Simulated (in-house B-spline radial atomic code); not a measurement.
Ionisation energies with and without relativity, with size and susceptibility from the Dirac run. Dirac energy differences include first-order Breit, QED and recoil terms. NIST's values go from ground level to ground level; the uncertainty of those that are theory runs from under 0.1 % in few-electron ions to several per cent in heavy many-electron ones. Computed with a B-spline radial code for spherical atoms: non-relativistic Hartree-Fock and Dirac-Hartree-Fock, averages of the configuration (point nuclei without relativity, finite nuclei with it).

For ions that NIST doesn't list, the configuration is carried over from the isoelectronic series.

```tsv
ion	configuration	configuration after	ionisation non-relativistic (eV)	ionisation Dirac Breit and QED (eV)	tabulated value (eV)	tabulated kind	radius at density 0.001 (bohr)	diamagnetic susceptibility (10⁻⁶ cm³/mol)
Am2+	[Rn] 5f7	[Rn] 5f6	26.01	19.20	21.7	semi-empirical	3.683	-44.258
Cm2+	[Rn] 5f8	[Rn] 5f7	?	?	?	semi-empirical	?	?
Bk2+	[Rn] 5f9	[Rn] 5f8	28.55	20.97	21.6	semi-empirical	3.595	-43.029
Cf2+	[Rn] 5f10	[Rn] 5f9	?	?	?	semi-empirical	?	?
Es2+	[Rn] 5f11	[Rn] 5f10	31.01	22.60	22.7	semi-empirical	3.516	-41.835
Fm2+	[Rn] 5f12	[Rn] 5f11	32.21	23.38	23.2	semi-empirical	3.479	-41.255
Md2+	[Rn] 5f13	[Rn] 5f12	33.41	24.12	24.3	semi-empirical	3.444	-40.687
No2+	[Rn] 5f14	[Rn] 5f13	34.58	24.85	25.8	semi-empirical	3.411	-40.132
Lr2+	[Rn] 5f14 7s1	[Rn] 5f14	17.36	20.58	21.8	tabulated theory	4.098	-45.374
Rf2+	[Rn] 5f14 7s2	[Rn] 5f14 7s1	18.77	22.14	23.84	tabulated theory	4.34	-49.259
Db2+	[Rn] 5f14 6d2 7s1	[Rn] 5f14 6d2	18.62	22.94	23.1	tabulated theory	4.152	-47.849
Sg2+	[Rn] 5f14 6d3 7s1	[Rn] 5f14 6d3	?	?	?	semi-empirical	?	?
Bh2+	[Rn] 5f14 6d4 7s1	[Rn] 5f14 6d4	19.69	25.18	26.7	semi-empirical	4.065	-48.804
Hs2+	[Rn] 5f14 6d5 7s1	[Rn] 5f14 6d4 7s1	-	26.97	29.3	semi-empirical	4.009	-48.974
Mt2+	[Rn] 5f14 6d5 7s2	[Rn] 5f14 6d5 7s1	-	27.80	-	-	4.037	-50.598
Ds2+	[Rn] 5f14 6d6 7s2	[Rn] 5f14 6d5 7s2	-	31.72	-	-	3.971	-50.428
```

Question: Fill in the row of Cm2+.

Answer: ionisation non-relativistic (eV): 27.29; ionisation Dirac Breit and QED (eV): 20.10; tabulated value (eV): 20.1; radius at density 0.001 (bohr): 3.638; diamagnetic susceptibility (10⁻⁶ cm³/mol): -43.64.

Question: Fill in the row of Cf2+.

Answer: ionisation non-relativistic (eV): 29.79; ionisation Dirac Breit and QED (eV): 21.80; tabulated value (eV): 22.4; radius at density 0.001 (bohr): 3.554; diamagnetic susceptibility (10⁻⁶ cm³/mol): -42.427.

Question: Fill in the row of Sg2+.

Answer: ionisation non-relativistic (eV): 19.17; ionisation Dirac Breit and QED (eV): 24.07; tabulated value (eV): 25.8; radius at density 0.001 (bohr): 4.115; diamagnetic susceptibility (10⁻⁶ cm³/mol): -48.452.

Cost: 61 timed runs behind this took 0.11 to 3.3 s of wall time each (median 1.7 s), on one thread (processor not recorded).
